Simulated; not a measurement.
All-electron atom: Tb3+ in [Xe] 4f8.

All-electron calculation, Dirac Kohn-Sham, revPBE, spin-unpolarised, spherical densities, finite nucleus; open shells fill j = l - 1/2 first; Fermi nuclear charge, rms radius 5.06 fm. Program: a radial shooting solver on a logarithmic mesh with Libxc functionals.

Energy parts (hartree):
total: -11716.7552
kinetic: 12812.6598
electron-nucleus: -28770.5032
Hartree: 4497.6449
exchange-correlation: -256.5567

Orbitals (lengths in bohr, moments of r in powers of bohr; r(max) is where P^2 peaks):
| orbital | occ. | eigenvalue (hartree) | <r^4> | r(max) | <r^2> | small-component weight |
|---|---|---|---|---|---|---|
| 1s1/2 | 2 | -1904.656 | 1.063e-06 | 0.01364 | 0.0006316 | 5.88e-02 |
| 2s1/2 | 2 | -316.5551 | 0.0001675 | 0.07767 | 0.009829 | 1.30e-02 |
| 2p1/2 | 2 | -300.8787 | 0.0001034 | 0.05859 | 0.007125 | 1.31e-02 |
| 2p3/2 | 4 | -273.4460 | 0.0001370 | 0.06452 | 0.008355 | 1.21e-02 |
| 3s1/2 | 2 | -71.14393 | 0.006466 | 0.2200 | 0.06538 | 4.14e-03 |
| 3p1/2 | 2 | -64.32659 | 0.005860 | 0.2073 | 0.06080 | 4.08e-03 |
| 3p3/2 | 4 | -58.66378 | 0.007234 | 0.2198 | 0.06781 | 3.81e-03 |
| 3d3/2 | 4 | -46.92108 | 0.005198 | 0.1744 | 0.05395 | 3.69e-03 |
| 3d5/2 | 6 | -45.68584 | 0.005547 | 0.1779 | 0.05590 | 3.61e-03 |
| 4s1/2 | 2 | -15.04208 | 0.1589 | 0.5050 | 0.3305 | 1.32e-03 |
| 4p1/2 | 2 | -12.36904 | 0.1802 | 0.5087 | 0.3470 | 1.24e-03 |
| 4p3/2 | 4 | -11.10536 | 0.2222 | 0.5352 | 0.3853 | 1.14e-03 |
| 4d3/2 | 4 | -6.70210 | 0.3152 | 0.5416 | 0.4399 | 9.75e-04 |
| 4d5/2 | 6 | -6.47307 | 0.3373 | 0.5501 | 0.4550 | 9.49e-04 |
| 5s1/2 | 2 | -2.80272 | 5.274 | 1.172 | 1.896 | 2.83e-04 |
| 5p1/2 | 2 | -2.05909 | 8.399 | 1.273 | 2.354 | 2.29e-04 |
| 5p3/2 | 4 | -1.88196 | 10.60 | 1.348 | 2.645 | 2.05e-04 |
| 4f5/2 | 6 | -1.26510 | 2.010 | 0.5481 | 0.8777 | 5.72e-04 |
| 4f7/2 | 2 | -1.23393 | 2.145 | 0.5530 | 0.9039 | 5.61e-04 |
| 5d3/2 | 0 | -0.91689 | 44.31 | 1.752 | 5.196 | 1.05e-04 |
| 5d5/2 | 0 | -0.89996 | 47.37 | 1.784 | 5.380 | 1.02e-04 |
| 6s1/2 | 0 | -0.83795 | 158.1 | 2.871 | 10.62 | 5.88e-05 |
| 6p1/2 | 0 | -0.66133 | 272.0 | 3.284 | 13.90 | 4.69e-05 |
| 6p3/2 | 0 | -0.63088 | 318.7 | 3.429 | 15.06 | 4.43e-05 |

The highest occupied level is 4f7/2 at -33.577 eV. Summed over all electrons, <r^2> = 34.68 bohr^2, which gives a Langevin (diamagnetic) susceptibility term of -27.5 x 10^-6 cm^3/mol. The electron density at the nucleus is 6.871e+05 e/bohr^3. For comparison, the ionisation energy in NIST's Atomic Spectra Database is 39.33 eV (semi-empirical). In exact Kohn-Sham theory the highest level is minus the ionisation energy, but local and semilocal functionals leave it too shallow, through self-interaction and a potential that decays too fast; potentials with the right tail come closer.

Beside tabulated values, note that spin-unpolarised runs miss the spin-polarisation part of the exchange energy of open shells.

Time and hardware: the calculation behind this needed 0.13 s of wall time on one thread (processor not recorded).
